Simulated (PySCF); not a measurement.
## Calculated NMR data

Level of theory: shieldings: GIAO PBE0/pcSseg-1, geometry: GFN2-xTB, in PySCF 2.14 (gas phase, rapidly exchanging positions averaged, single conformer, non-relativistic).

Scale: 1H (σref 31.72) and 13C (σref 186.93) against TMS (reference shieldings calculated alike). Splittings of carbon signals by F and P are missing where no couplings were computed. Where no couplings were computed, multiplicities follow the n + 1 count of equivalent neighbours, and m marks all less simple cases (inequivalent or close neighbours, rings, F or P nearby). Shifts are as computed. Against solution values, carbons near 30 ppm lie about +3 ppm off and those near 130 ppm about +5 ppm. Of 1309 compounds with measured shifts, 239 miss one by over three times the rms of a fit or turn the order of signals round; such compounds aren't used in these exercises.

Compound 1 (C₅H₁₀OSi). 1H NMR (600 MHz, computed): δ 5.09 (q, 2H), 2.09 (m, 1H), 1.86 (m, 2H), 0.61 (m, 2H), 0.26 (t, 3H). 13C{1H} NMR (computed): δ 54.6 (C), 34.0 (CH2), 7.0 (CH), -2.2 (CH3). Structure: `C[SiH2]O[C@]12C[C@H]1C2`.

Compound 2 (C₅H₁₀OSi). 1H NMR (600 MHz, computed): δ 6.63 (m, 1H), 6.12 (br s, 1H), 5.58 (br s, 1H), 5.13 (s, 2H), 4.93 (m, 1H), 4.54 (m, 1H), 2.17 (s, 3H). 13C{1H} NMR (computed): δ 152.6, 151.6, 134.2, 101.0, 26.5. Structure: SMILES C=CO[SiH2]C(=C)C.

Compound 3 (C₂H₅F₃OSi). 1H NMR (600 MHz, computed): δ 6.32 (m, 1H), 4.84 (m, 2H), 4.32 (m, 2H). 13C{1H} NMR (computed): δ 124.0 (CH), 70.3 (CH2). Structure: SMILES F[SiH2]OCC(F)F.

Timing: 3 timed runs behind this (PBE0/pcSseg-1 NMR shielding; inputs of 12 to 17 atoms) needed 26 to 46 s of wall time each, on one thread of Arm Neoverse N1 or Arm Neoverse V1. The hosts were shared, so the times are rough.
